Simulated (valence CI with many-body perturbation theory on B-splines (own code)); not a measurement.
**Level structure of Ts83+**

Computed by configuration interaction combined with many-body perturbation theory (CI+MBPT): six valence electrons over a frozen Dirac-Fock core [Ar] 3d10, radial functions for each j: 9 s, 9 p, 8 d, 6 f, 3 g, 1 h, with the one-electron correlation potential Σ1 (screened to all orders), the two-electron term Σ2, the three-electron term Σ3, Breit, model QED; selected single and double excitations, second order for the rest, scaled by the run's own slope (own B-spline code, finite nucleus).

The last digits are not significant, and no measured levels were compared; by estimate large intervals hold to a few tenths of a per cent, small ones and those within an open d or f shell to about a per cent. Among the levels kept, up to 760 cm⁻¹ of a level comes from second order outside the variational space, and about a tenth of that is noise between levels of different J, which matters for small intervals. The start configuration was taken from a lighter ion of the sequence.

Levels 1 to 37 of 37, with energies above the lowest level, (4s^2 4p1/2^2 4p3/2^2) J=2. "Leading %" is the weight of the configuration and term that name the level; weights of strongly mixed levels are sums over their largest components and can fall short, so below about 35 % the name and the second component can differ from the true leading terms, or belong to a minority configuration. In the jj column 3d3/2^4 stands for four electrons in 3d with j = 3/2. Lifetimes count E1, E2, E3, M1 and M2 decay at the calculated energies, and are blank where another channel may lead or the interval is too uncertain; long ones can be off by a factor of two.

| No. | Configuration | Term | J | E (× 10³ cm⁻¹) | Leading % | Second component | Lifetime | Leading jj |
| --- | --- | --- | --- | --- | --- | --- | --- | --- |
| 1 | 4s²4p⁴ | ³P | 2 | 0.00 | 67 | 33 % 4s²4p⁴ ¹D |  | 4s^2 4p1/2^2 4p3/2^2 (100 %) |
| 2 | 4s²4p⁴ | ¹S | 0 | 136.94 | 66 | 34 % 4s²4p⁴ ³P | 73.5 ms | 4s^2 4p1/2^2 4p3/2^2 (100 %) |
| 3 | 4s²4p³4d | ³D° | 2 | 2577.9 | 33 | 19 % 4s²4p³4d ³F° | 16.2 ps | 4s^2 4p1/2^2 4p3/2 4d3/2 (100 %) |
| 4 | 4s²4p³4d | ³P° | 0 | 2626.4 | 66 | 23 % 4s²4p³4d ⁵D° | 1.31 s | 4s^2 4p1/2^2 4p3/2 4d3/2 (100 %) |
| 5 | 4s²4p³4d | ³D° | 1 | 2641.7 | 36 | 27 % 4s²4p³4d ³P° | 6.97 ps | 4s^2 4p1/2^2 4p3/2 4d3/2 (100 %) |
| 6 | 4s²4p³4d | ³F° | 3 | 2643.1 | 27 | 22 % 4s²4p³4d ³G° | 44.1 ps | 4s^2 4p1/2^2 4p3/2 4d3/2 (100 %) |
| 7 | 4s²4p³4d | ³F° | 4 | 4281.3 | 52 | 23 % 4s²4p³4d ⁵D° | 20.6 ns | 4s^2 4p1/2^2 4p3/2 4d5/2 (100 %) |
| 8 | 4s²4p³4d | ³D° | 2 | 4362.4 | 34 | 22 % 4s²4p³4d ¹D° | 529 fs | 4s^2 4p1/2^2 4p3/2 4d5/2 (100 %) |
| 9 | 4s²4p³4d | ³D° | 3 | 4509.7 | 48 | 15 % 4s²4p³4d ¹F° | 199 fs | 4s^2 4p1/2^2 4p3/2 4d5/2 (99 %) |
| 10 | 4s²4p³4d | ³D° | 1 | 4572.4 | 31 | 29 % 4s²4p³4d ¹P° | 313 fs | 4s^2 4p1/2^2 4p3/2 4d5/2 (100 %) |
| 11 | 4s²4p²4d² | ³F | 2 | 5207.5 | 41 | 20 % 4s²4p²4d² ⁵G | 5.93 ps | 4s^2 4p1/2^2 4d3/2^2 (100 %) |
| 12 | 4s²4p²4d² | ³P | 0 | 5356.2 | 60 | 24 % 4s²4p²4d² ⁵D | 4.78 ps | 4s^2 4p1/2^2 4d3/2^2 (100 %) |
| 13 | 4s²4p²4d² | ³F | 3 | 6957.2 | 29 | 16 % 4s²4p²4d² ⁵G | 578 fs | 4s^2 4p1/2^2 4d3/2 4d5/2 (87 %) |
| 14 | 4s²4p²4d² | ¹G | 4 | 6975.2 | 19 | 16 % 4s²4p²4d² ³H | 1.72 ps | 4s^2 4p1/2^2 4d3/2 4d5/2 (72 %) |
| 15 | 4s²4p²4d² | ³F | 2 | 7024.3 | 21 | 14 % 4s²4p²4d² ³P | 418 fs | 4s^2 4p1/2^2 4d3/2 4d5/2 (90 %) |
| 16 | 4s²4p²4d² | ³P | 1 | 7074.5 | 38 | 29 % 4s²4p²4d² ⁵D | 330 fs | 4s^2 4p1/2^2 4d3/2 4d5/2 (100 %) |
| 17 | 4s²4p³4f | ³F | 3 | 7174.5 | 29 | 17 % 4s²4p³4f ³G | 292 fs | 4s^2 4p1/2^2 4p3/2 4f5/2 (87 %) |
| 18 | 4s²4p³4f | ³F | 2 | 7218.9 | 35 | 19 % 4s²4p³4f ³D | 361 fs | 4s^2 4p1/2^2 4p3/2 4f5/2 (90 %) |
| 19 | 4s²4p³4f | ³D | 1 | 7242.4 | 60 | 23 % 4s²4p³4f ⁵F | 449 fs | 4s^2 4p1/2^2 4p3/2 4f5/2 (100 %) |
| 20 | 4s²4p³4f | ³G | 4 | 7322.2 | 21 | 15 % 4s²4p³4f ³H | 195 fs | 4s^2 4p1/2^2 4p3/2 4f5/2 (71 %) |
| 21 | 4s²4p³4f | ³G | 5 | 7754.2 | 53 | 23 % 4s²4p³4f ⁵F | 951 fs | 4s^2 4p1/2^2 4p3/2 4f7/2 (100 %) |
| 22 | 4s²4p³4f | ³F | 3 | 7759.4 | 33 | 21 % 4s²4p³4f ³D | 1.04 ps | 4s^2 4p1/2^2 4p3/2 4f7/2 (99 %) |
| 23 | 4s²4p³4f | ³F | 4 | 7775.9 | 47 | 16 % 4s²4p³4f ¹G | 1.09 ps | 4s^2 4p1/2^2 4p3/2 4f7/2 (95 %) |
| 24 | 4s²4p³4f | ¹D | 2 | 7880.3 | 29 | 19 % 4s²4p³4f ³F | 1.08 ps | 4s^2 4p1/2^2 4p3/2 4f7/2 (98 %) |
| 25 | 4s²4p²4d² | ³F | 4 | 8833.7 | 34 | 12 % 4s²4p²4d² ⁵D | 163 fs | 4s^2 4p1/2^2 4d5/2^2 (98 %) |
| 26 | 4s²4p²4d² | ³P | 2 | 8875.0 | 23 | 16 % 4s²4p²4d² ¹D | 168 fs | 4s^2 4p1/2^2 4d5/2^2 (99 %) |
| 27 | 4s²4p²4d² | ³P | 0 | 9008.3 | 62 | 20 % 4s²4p²4d² ¹S | 168 fs | 4s^2 4p1/2^2 4d5/2^2 (99 %) |
| 28 | 4s²4p²4d4f | ³H° | 4 | 9684.8 | 42 | 23 % 4s²4p²4d4f ⁵I° | 8.18 ps | 4s^2 4p1/2^2 4d3/2 4f5/2 (100 %) |
| 29 | 4s²4p²4d4f | ³F° | 2 | 9743.7 | 38 | 11 % 4s²4p²4d4f ¹D° | 649 fs | 4s^2 4p1/2^2 4d3/2 4f5/2 (100 %) |
| 30 | 4s²4p²4d4f | ³G° | 3 | 9855.6 | 40 | 16 % 4s²4p²4d4f ⁵H° | 262 fs | 4s^2 4p1/2^2 4d3/2 4f5/2 (99 %) |
| 31 | 4s²4p⁴ | ³P | 1 | 9923.3 | 100 |  | 33.7 ps | 4s^2 4p1/2 4p3/2^3 (100 %) |
| 32 | 4s²4p²4d4f | ³D° | 1 | 9947.5 | 37 | 12 % 4s²4p²4d4f ¹P° | 386 fs | 4s^2 4p1/2^2 4d3/2 4f5/2 (100 %) |
| 33 | 4s²4p⁴ | ¹D | 2 | 9981.4 | 67 | 33 % 4s²4p⁴ ³P | 17.7 ps | 4s^2 4p1/2 4p3/2^3 (99 %) |
| 34 | 4s²4p²4d4f | ³G° | 4 | 10340 | 24 | 9 % 4s²4p²4d4f ¹G° | 1.07 ps | 4s^2 4p1/2^2 4d3/2 4f7/2 (99 %) |
| 35 | 4s²4p²4d4f | ³F° | 3 | 10388 | 25 | 11 % 4s²4p²4d4f ³D° | 1.03 ps | 4s^2 4p1/2^2 4d3/2 4f7/2 (99 %) |
| 36 | 4s²4p²4d4f | ³H° | 5 | 10418 | 28 | 14 % 4s²4p²4d4f ³I° | 1.17 ps | 4s^2 4p1/2^2 4d3/2 4f7/2 (98 %) |
| 37 | 4s²4p²4d4f | ³P° | 2 | 10448 | 25 | 11 % 4s²4p²4d4f ³D° | 958 fs | 4s^2 4p1/2^2 4d3/2 4f7/2 (100 %) |

The ionisation energy to 4s²4p³ ²P°3/2 of the next ion comes out as 7309.5 eV. All 37 levels together are meant to be complete up to 10835 × 10³ cm⁻¹.

The run behind this took 15 min of wall time on one thread of Intel Xeon at 2.3 GHz. The host was shared with other jobs.
